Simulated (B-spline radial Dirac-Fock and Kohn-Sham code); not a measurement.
# EELS cross sections of the La N1 (4s) edge

System: neutral lanthanum, [Xe] 5d1 6s2. Method: the first Born approximation with generalised oscillator strengths from a Dirac-Hartree-Slater potential (longitudinal and transverse terms; continuum final states only, so no white lines or fine structure). Computed with a radial atomic solver. The edge is taken at 274.7 eV (tabulated value).

Generalised oscillator strength df/dE of the whole subshell in 10⁻³ per eV, against momentum transfer:

| q (1/a₀) | 1 eV above | 30 eV above | 80 eV above | 300 eV above |
| --- | --- | --- | --- | --- |
| 0.0400 | 1.29 | 1.16 | 1.03 | 0.611 |
| 0.0695 | 1.29 | 1.16 | 1.03 | 0.611 |
| 0.121 | 1.29 | 1.16 | 1.03 | 0.611 |
| 0.210 | 1.29 | 1.16 | 1.03 | 0.612 |
| 0.365 | 1.27 | 1.15 | 1.03 | 0.615 |
| 0.634 | 1.22 | 1.13 | 1.03 | 0.624 |
| 1.10 | 1.10 | 1.05 | 1.01 | 0.652 |
| 1.91 | 0.994 | 0.946 | 0.949 | 0.739 |
| 3.33 | 1.64 | 1.71 | 1.23 | 1.04 |
| 5.78 | 0.919 | 1.95 | 1.73 | 2.03 |
| 10.0 | 0.00343 | 0.0368 | 0.0486 | 0.183 |
| 17.5 | 0.00126 | 0.00326 | 0.00384 | 0.00675 |
| 30.3 | 1.97e-05 | 2.33e-05 | 2.65e-05 | 3.76e-05 |

As q goes to zero the values tend to the optical oscillator strength. At 300 eV above the edge the largest value on this grid is at q = 5.78 per a₀; a free electron at rest would take up the loss of 575 eV at q = 6.50 per a₀, where the Bethe ridge forms once the loss is well above the edge energy.
